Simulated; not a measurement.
Reaction (substitution at a C–As bond): `[SiH3]C[AsH2]` + `BCS` → `BCSC[SiH3]` + arsine

Program: an electronic-structure code. Geometries: PBE0-D4/def2-TZVP. ΔE: electronic, gas phase. CCSD(T)/CBS adds triple-zeta CCSD(T) − MP2 to the extrapolated MP2 energy (def2 sets, frozen cores). Functionals use def2-TZVPP. B3LYP here is the variant with VWN-RPA as its local correlation; programs differ in this. For As outer-core shells are correlated without core-valence functions, which leaves a few kJ/mol of doubt a bond. Scalar relativity is left out up to krypton. Each species was taken in one conformer, which may not be the lowest.

`[SiH3]C[AsH2]`:

```xyz
10

Si    0.459   -0.198    1.134
C    -0.881   -0.284   -0.163
As   -0.372    0.490   -1.913
H     0.016   -0.797    2.426
H     0.831    1.221    1.377
H     1.662   -0.935    0.662
H    -1.178   -1.319   -0.352
H    -1.779    0.247    0.166
H     0.992   -0.189   -1.992
H     0.249    1.763   -1.345
```

`BCS`:

Cartesian coordinates in Å:
```
B 0.284 0.472 0.886
C 0.372 -0.217 -0.497
S -1.120 -0.950 -1.216
H -0.761 0.709 1.420
H 1.303 0.817 1.414
H 1.160 -0.977 -0.487
H 0.760 0.567 -1.170
H -1.998 -0.420 -0.351
```

`BCSC[SiH3]`:

Z-matrix (Å, degrees):
```
C
S 1 1.795
B 1 1.552 2 114.3
H 1 1.103 2 110.8 3 117.7
H 1 1.097 2 111.1 3 -125.9
C 2 1.812 1 101.2 3 -176.5
H 3 1.195 1 122.4 2 10.5
H 3 1.197 1 118.2 2 -171.5
Si 6 1.880 2 111.3 1 77.9
H 6 1.094 2 109.9 1 -48.2
H 6 1.094 2 106.1 1 -163.2
H 9 1.484 6 109.2 2 65.8
H 9 1.491 6 111.2 2 -173.7
H 9 1.487 6 110.3 2 -53.9
```

`[AsH3]`:

```xyz
4

As    0.067    0.548    0.315
H     0.158   -0.823    0.970
H    -1.190    0.159   -0.449
H     0.964    0.116   -0.836
```

```
        species  B3LYP energy (Eh)
`[SiH3]C[AsH2]`        -2567.76842
          `BCS`         -464.18912
   `BCSC[SiH3]`         -794.23967
       `[AsH3]`        -2237.71121
```

Task: Work out ΔE.

Result: ΔE = (-794.23967) + (-2237.71121) − (-2567.76842) − (-464.18912) = 0.00666 Eh = +4.2 kcal/mol. CCSD(T)/CBS gives +4.2 kcal/mol.

Largest T1 diagnostic among the species: 0.011.

Wall-clock times of runs on species here (4 to 14 atoms): PBE0-D4/def2-TZVPP single point (4 runs), 0.35 to 5.5 s each on 2 to 4 threads; PBE0-D4/def2-TZVP relaxation (4 runs), 1.4 to 80 s each on 2 to 4 threads; PBE0-D4/def2-TZVP vibrational analysis (3 runs), 4.7 s to 3.5 min each on 2 threads; CCSD(T)/def2-TZVPP single point (4 runs), 0.95 s to 11 min each on 2 to 4 threads. They ran on AMD EPYC 7R43 or Arm Neoverse V1 (where recorded). Some hosts were shared, and the program was a development build.
